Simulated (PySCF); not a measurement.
**Po+: ionisation energy**

Po+ [Xe] 4f14 5d10 6s2 6p3 [6p1/2^2 6p3/2^1, M_J = 3/2] → Po(2+) [Xe] 4f14 5d10 6s2 6p2 [6p1/2^2, M_J = 0], as a difference of total energies. Computed with PySCF 2.14 in x2c-TZVPall-2c (11s11p9d3f, 110 functions), with the two-component X2C-1e Hamiltonian. Correlated levels: [Kr] 4d10 4f14 frozen; the 24 highest virtual spinors dropped. "Screened" scales the spin-orbit matrix elements by Boettger's factors to mimic the two-electron term; Breit and QED terms are absent.

Problem. Order these methods by the ionisation energy they give, lowest first.
A. GMP2 (screened spin-orbit)
B. GHF (spin-free)
C. GHF (screened spin-orbit)
D. GMP2 (spin-free)

Solution. C (15.713 eV), A (16.122 eV), B (17.527 eV), D (18.005 eV).

The spin-free rows relax to the high-spin LS determinant and lack the spin-orbit shift.

Errors of the correlated levels include the incompleteness of this basis and the frozen core.

The labels give the starting determinants; with spin-orbit coupling the two ends relaxed to ⟨J²⟩ = 3.77, ⟨L²⟩ = 1.12, ⟨S²⟩ = 2.92 and ⟨J²⟩ = 0.00, ⟨L²⟩ = 1.52, ⟨S²⟩ = 1.52.

For comparison: 19.3 ± 1.7 eV (semi-empirical (NIST evaluation); NIST Atomic Spectra Database, ionization energies).
